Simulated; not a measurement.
The numbers below are computed, except where a source is named.
Species: the dubnium ion Db+. Configuration: [Rn] 5f14 6d2 7s2. Level of theory: scalar-relativistic Kohn-Sham, PBE, spin-polarised, spherical densities, point nucleus; open shells are filled with parallel spins first (spin-orbit coupling, left out, can overturn this in heavy ions) (a radial shooting solver on a logarithmic mesh with Libxc functionals).

Unscreened Slater integrals over Kohn-Sham orbitals (hartree). They are taken over the spin-up orbitals.

integral,value
"F0(6d,6d)",0.39865
"F2(6d,6d)",0.20774
"F4(6d,6d)",0.13672
"F0(6d,7s)",0.34428
"G2(6d,7s)",0.13724
"F0(6d,5f)",0.50682
"F2(6d,5f)",0.14166
"F4(6d,5f)",0.069665
"G1(6d,5f)",0.060459
"G3(6d,5f)",0.048662
"G5(6d,5f)",0.037609
"F0(6d,6p)",0.47486
"F2(6d,6p)",0.21780
"G1(6d,6p)",0.23405
"G3(6d,6p)",0.14589
"F0(7s,7s)",0.31415
"F0(7s,5f)",0.39943
"G3(7s,5f)",0.018953
"F0(7s,6p)",0.38206
"G1(7s,6p)",0.044162
"F0(5f,5f)",1.0088
"F2(5f,5f)",0.50499
"F4(5f,5f)",0.33227
"F6(5f,5f)",0.24508
"F0(5f,6p)",0.74121
"F2(5f,6p)",0.30757
"G2(5f,6p)",0.17502
"G4(5f,6p)",0.13300
"F0(6p,6p)",0.63791
"F2(6p,6p)",0.34875

Derived for the open shells (J is the average intra-shell exchange parameter used in DFT+U). 6d: Racah B = F2/49 - 5 F4/441 = 0.002690 hartree, C = 35 F4/441 = 0.01085 hartree, C/B = 4.03, F4/F2 = 0.658, J = (F2 + F4)/14 = 0.02460 hartree.

Cost: the calculation behind this took 2.8 s of wall time on one thread (processor not recorded).
